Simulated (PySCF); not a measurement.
This PySCF input asks for the NMR shieldings of `B/[C]1=C/C=C\C=C/[C](=C)[GeH2]1`, C8H11BGe; the geometry comes from GFN2-xTB.

```python
import basis_set_exchange as bse
import numpy as np
from pyscf import gto, dft
from pyscf.prop import nmr

atoms = """
B    -2.392217   -1.794724    0.230076
C    -1.530586   -0.644321   -0.312376
C    -1.932865    0.637343   -0.218127
C    -1.169590    1.776126   -0.696359
C     0.044516    2.174429   -0.308049
C     0.866305    1.735938    0.817977
C     1.530944    0.602203    1.059447
C     1.597412   -0.602445    0.256899
C     2.512738   -1.531633    0.542358
Ge    0.241259   -0.958853   -1.116741
H    -1.949728   -2.876331    0.298400
H    -3.490429   -1.587590    0.581578
H    -2.919391    0.872011    0.174464
H    -1.692855    2.379664   -1.432234
H     0.434253    3.082898   -0.761411
H     1.023539    2.549659    1.522995
H     2.147801    0.577715    1.952943
H     2.591209   -2.438599   -0.035386
H     3.228043   -1.409021    1.343643
H     0.447428   -0.128490   -2.363027
H     0.403294   -2.399038   -1.537543
"""
names = dict.fromkeys(["B", "C", "Ge", "H"], "pcSseg-1")
basis = {el: gto.basis.parse(bse.get_basis(n, elements=[el], fmt="nwchem")) for el, n in names.items()}
mol = gto.M(atom=atoms, basis=basis, charge=0, verbose=0)
mf = dft.RKS(mol, xc="PBE0")
mf.grids.level = 2
mf.grids.alignment = dft.numint.BLKSIZE   # the property module wants whole blocks of grid points
mf.conv_tol = 1e-9
mf.kernel()

calc = nmr.RKS(mf)   # GIAO
C = mf.mo_coeff
Co = C[:, mf.mo_occ > 0]
resp = mf.gen_response(singlet=True, hermi=2)
def vind(x):   # induced exchange potential for any number of trial vectors
    d = np.einsum("pi,xij,qj->xpq", C, 2 * x.reshape(-1, C.shape[1], Co.shape[1]), Co, optimize=True)
    return np.einsum("xpq,pi,qj->xij", resp(d - d.transpose(0, 2, 1)), C, Co, optimize=True).ravel()
mo1, _ = nmr.rhf.solve_mo1(calc, with_cphf=vind)
sigma = calc.kernel(mo1)
for i, s in enumerate(sigma):   # ppm
    print("%2d %-2s %9.2f" % (i, mol.atom_pure_symbol(i), np.trace(s) / 3))
```

Problem. Give the expected output.

Solution. 
```
 0 B      27.38
 1 C      27.35
 2 C       4.69
 3 C      44.37
 4 C      46.95
 5 C      51.42
 6 C      41.79
 7 C      34.71
 8 C      47.20
 9 Ge   1465.86
10 H      24.65
11 H      24.65
12 H      23.52
13 H      25.08
14 H      25.41
15 H      25.66
16 H      25.08
17 H      25.77
18 H      25.53
19 H      26.46
20 H      27.17
```

These numbers come from an equivalent density-fitted implementation of the same equations, which agrees with the script to about 0.01 ppm for H and up to a few tenths of a ppm for heavy atoms, so last digits may differ.

Relativistic effects, spin–orbit coupling among them, are left out; they matter for Ge and for the light atoms bonded to it.

Size and cost of the density-fitted run: 249 basis functions, 2.5 min wall time on 1 thread of an Arm Neoverse N1, shared host; peak memory 1.1 GiB.
